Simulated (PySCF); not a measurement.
Vertical ionisation of several complexes

Computed with PySCF 2.14.0, PBE0, def2-SVP on the ligands and scalar-relativistic core potentials on the metal (def2; Stuttgart 1997 for actinides; CRENBL for Ra), no spin-orbit coupling, vacuum. One electron is taken off at the relaxed geometry; the lower of the one or two spin states computed is given. Charges are Mulliken's.

The compounds:

```json
{"compound": "[Lu(CN)2]+", "state": "singlet", "point group": "C2v", "M–first ligand (Å)": "2.171"}
{"compound": "[TlF2]+", "state": "singlet", "point group": "D∞h", "M–first ligand (Å)": "1.924"}
{"compound": "[PbI]+", "state": "singlet", "point group": "C∞v", "M–first ligand (Å)": "2.697"}
{"compound": "[HfOF]+", "state": "singlet", "point group": "Cs", "M–first ligand (Å)": "1.710"}
{"compound": "[Tl(OH)2]+", "state": "singlet", "point group": "C2", "M–first ligand (Å)": "1.975"}
```

(1) Order them by vertical ionisation energy, lowest first.
A. [Lu(CN)2]+
B. [TlF2]+
C. [HfOF]+
D. [PbI]+
E. [Tl(OH)2]+

(2) What are the other results?

One start shape was tried for each compound. Distances are means of the shortest metal–ligand contacts. Open shells may have lower solutions than those found.

Answers

(1) D (15.15 eV), A (16.51 eV), E (17.54 eV), C (17.62 eV), B (20.85 eV).

(2) 
```csv
compound,ionisation energy (eV),−ε(HOMO) (eV),state after,change of charge on M (e),spin on M after (e)
[Lu(CN)2]+,16.51,14.40,doublet,0.31,-0.07
[TlF2]+,20.85,18.10,doublet,0.40,-0.05
[PbI]+,15.15,13.02,doublet,0.39,0.00
[HfOF]+,17.62,15.04,doublet,0.47,-0.04
[Tl(OH)2]+,17.54,15.10,doublet,0.34,-0.08
```

Time and hardware: 15 timed runs behind this (inputs of 2 to 5 atoms) took 0.4 s to 2.5 min of wall time each (median 3.5 s), on 2 to 4 threads of various AMD EPYC, Arm Neoverse and Intel Xeon processors. The hosts were shared with other jobs, which can slow a run.
